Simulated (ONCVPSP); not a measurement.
**Br (Z = 35): what ONCVPSP 4.0.1 does with a changed input**

Command:

```bash
oncvpsp.x < Br.dat > Br.out
```

Input:

```
# ATOM AND REFERENCE CONFIGURATION
# atsym  z   nc   nv     iexc    psfile
  Br 35.00    6    2        4      upf
#
#   n    l    f
    1    0    2.00
    2    0    2.00
    2    1    6.00
    3    0    2.00
    3    1    6.00
    3    2   10.00
    4    0    1.75
    4    1    5.25
#
# PSEUDOPOTENTIAL AND OPTIMIZATION
# lmax
    2
#
#   l,   rc,      ep,       ncon, nbas, qcut
    0    1.40    0.00    3    6    4.00
    1    1.65    0.00    3    6    5.50
    2    1.75    0.06    4    8    5.80
#
# LOCAL POTENTIAL
# lloc, lpopt,  rc(5),   dvloc0
    4    5    0.85    3.00
#
# VANDERBILT-KLEINMAN-BYLANDER PROJECTORs
# l, nproj, debl
    0    2    3.50
    1    2    3.70
    2    2    3.90
#
# MODEL CORE CHARGE
# icmod, fcfact, rcfact
    3    6.00    1.40
#
# LOG DERIVATIVE ANALYSIS
# epsh1, epsh2, depsh
   -2.00    5.00    0.02
#
# OUTPUT GRID
# rlmax, drl
    1.00    0.01
#
# TEST CONFIGURATIONS
# ncnf
    4
# nvcnf
#   n    l    f
    2
    4    0    2.00
    4    1    5.00
#
    2
    4    0    2.00
    4    1    4.00
#
    2
    4    0    2.00
    4    1    3.00
#
    2
    4    0    1.00
    4    1    5.00
#
```

This is an input that runs to its end, with one change: rlmax set to 1 bohr. The unchanged file is no sound one. Note: no bound ghost flagged; GHOST(+) flagged for s at 27.5 eV, p at 198.8 eV.

Q: How does the run end?

A: The program refuses the input: "test_data: must have rlmax>rcmax".

```
ONCVPSP  (Optimized Norm-Conservinng Vanderbilt PSeudopotential)
scalar-relativistic version 4.0.1

test_data: must have rlmax>rcmax
ERROR: test_data found   1 ERROR; stopping
```
